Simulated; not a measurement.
Reactions of `C#CO[SiH3]`.

Program: an electronic-structure code. Geometries: PBE0-D4/def2-TZVP. ΔE: electronic, gas phase. CCSD(T)/CBS is the MP2 limit (def2-TZVPP, def2-QZVPP) plus CCSD(T) − MP2 in def2-TZVPP, frozen cores. This one scheme is used for every species. def2 core potentials past Kr. For Sn outer-core shells are correlated without core-valence functions, which leaves a few kJ/mol of doubt a bond. One conformer a species, not always the lowest.

Task: Order these by ΔE at CCSD(T)/CBS, lowest first. (Estimate.)
A. `C#CO[SiH3]` + `OB(O)O[SiH3]` → `OB(O[SiH3])O[SiH3]` + `C#CO`
B. `C#CO[SiH3]` + `COB(N)O` → `COB(N)O[SiH3]` + `C#CO`
C. `C#CO[SiH3]` + `Cl[CH2][SnH3]` → `C#C[CH](Cl)[SnH3]` + `O[SiH3]`
D. `C#CO[SiH3]` + `[NH2][SnH2][OH]` → `[OH][SnH2][NH][SiH3]` + `C#CO`
E. `C#CO[SiH3]` + `[OH][Al]([SH])[Cl]` → `[SiH3][O][Al]([SH])[Cl]` + `C#CO`

Result: C (-74.7 kJ/mol), E (-17.3 kJ/mol), B (+1.2 kJ/mol), A (+13.9 kJ/mol), D (+24.4 kJ/mol).

Largest T1 diagnostic: 0.013, for `[NH2][SnH2][OH]`.

Wall times of runs on species here: PBE0-D4/def2-TZVP vibrational analysis (9 runs), 10 s to 1.9 min each. They ran on 2 to 4 threads of various AMD EPYC and Arm Neoverse processors (where recorded). Some shared hosts; development build.
